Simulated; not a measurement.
The numbers below are computed, except where a source is named.
All-electron atom: Hf2+ in [Kr] 4d10 4f14 5s2 5p5 5d3 (not the ground configuration). Code: a radial shooting solver on a logarithmic mesh with Libxc functionals. Model: scalar-relativistic Kohn-Sham, MS2 meta-GGA, spin-polarised, spherical densities, finite nucleus; open shells are filled with parallel spins first (spin-orbit coupling, left out, can overturn this in heavy ions); meta-GGA in the generalised Kohn-Sham scheme; Fermi nuclear charge, rms radius 5.347 fm.

Local quantities along the radius. ELF = 1/(1 + alpha^2) is the electron localisation function; alpha = (tau - tau_W)/tau_unif compares the Pauli kinetic energy density with that of the uniform gas (summed over spins); s = |grad rho|/(2 (3 pi^2)^(1/3) rho^(4/3)) is the reduced gradient; r v_xc is r times the local exchange-correlation potential of spin up (hartree bohr, multiplicative part alone); 4 pi r^2 rho is in e/bohr. tau is taken from the large components.

| r (bohr) | ELF | alpha | s | r v_xc | 4 pi r^2 rho |
|---|---|---|---|---|---|
| 0.001937 | 0.999 | 0.02797 | 0.6620 | -0.1772 | 18.34 |
| 0.002604 | 0.999 | 0.03243 | 0.6117 | -0.2191 | 27.55 |
| 0.003473 | 0.998 | 0.03958 | 0.5840 | -0.2693 | 39.64 |
| 0.004669 | 0.997 | 0.05221 | 0.5754 | -0.3319 | 55.15 |
| 0.006228 | 0.994 | 0.07468 | 0.5865 | -0.4051 | 71.89 |
| 0.008373 | 0.986 | 0.1208 | 0.6184 | -0.4984 | 87.57 |
| 0.01117 | 0.954 | 0.2195 | 0.6678 | -0.6156 | 96.85 |
| 0.01501 | 0.826 | 0.4585 | 0.7196 | -0.5999 | 96.75 |
| 0.02019 | 0.518 | 0.9654 | 0.7004 | -0.5055 | 89.67 |
| 0.02692 | 0.331 | 1.422 | 0.5129 | -0.5688 | 87.35 |
| 0.0362 | 0.455 | 1.095 | 0.3028 | -0.6470 | 101.7 |
| 0.04828 | 0.695 | 0.6627 | 0.3045 | -0.9735 | 124.8 |
| 0.06491 | 0.719 | 0.6258 | 0.4273 | -0.9579 | 129.5 |
| 0.08658 | 0.456 | 1.092 | 0.4780 | -0.9197 | 108.9 |
| 0.1164 | 0.377 | 1.286 | 0.2634 | -0.9691 | 102.4 |
| 0.1565 | 0.673 | 0.6966 | 0.2551 | -1.369 | 119.0 |
| 0.2087 | 0.667 | 0.7071 | 0.4709 | -1.145 | 99.95 |
| 0.2806 | 0.269 | 1.651 | 0.4354 | -1.095 | 61.75 |
| 0.3743 | 0.519 | 0.9619 | 0.1569 | -1.290 | 66.05 |
| 0.5032 | 0.712 | 0.6362 | 0.3511 | -1.618 | 66.20 |
| 0.6712 | 0.500 | 0.9996 | 0.5667 | -1.313 | 38.61 |
| 0.9024 | 0.337 | 1.402 | 0.5491 | -1.184 | 19.67 |
| 1.213 | 0.522 | 0.9578 | 0.5691 | -1.240 | 12.27 |
| 1.618 | 0.524 | 0.9527 | 0.8414 | -1.084 | 6.370 |
| 2.176 | 0.305 | 1.509 | 1.272 | -0.9464 | 2.338 |
| 2.902 | 0.130 | 2.582 | 1.976 | -0.6707 | 0.6970 |
| 3.901 | 0.031 | 5.571 | 3.835 | -0.4675 | 0.1407 |
| 5.203 | 0.003 | 19.46 | 9.888 | -0.3162 | 0.01523 |
| 6.996 | 0.000 | 149.0 | 37.95 | -0.1233 | 0.0005283 |

On this mesh the ELF has minima near r = 0.027, 0.10, 0.28, 0.90 bohr, which separate the shells, and maxima near 0.056 (0.74), 0.18 (0.73), 0.50 (0.71), 1.4 (0.56).

Self-consistent cycle (total energy in hartree, residual of the potential): 1: -15051.24042, 2e+01; 2: -15069.94077, 6e+00; 3: -15073.35337, 1e+00; 4: -15073.11245, 2e+00; 5: -15073.67290, 3e-01; 6: -15073.69309, 1e-01; 7: -15073.69544, 7e-02; 8: -15073.69651, 5e-03; 9: -15073.69651, 1e-03; 10: -15073.69651, 2e-04; 11: -15073.69651, 1e-05; 12: -15073.69651, 2e-07.

Cost: the calculation behind this took 0.25 s of wall time on one thread (processor not recorded).
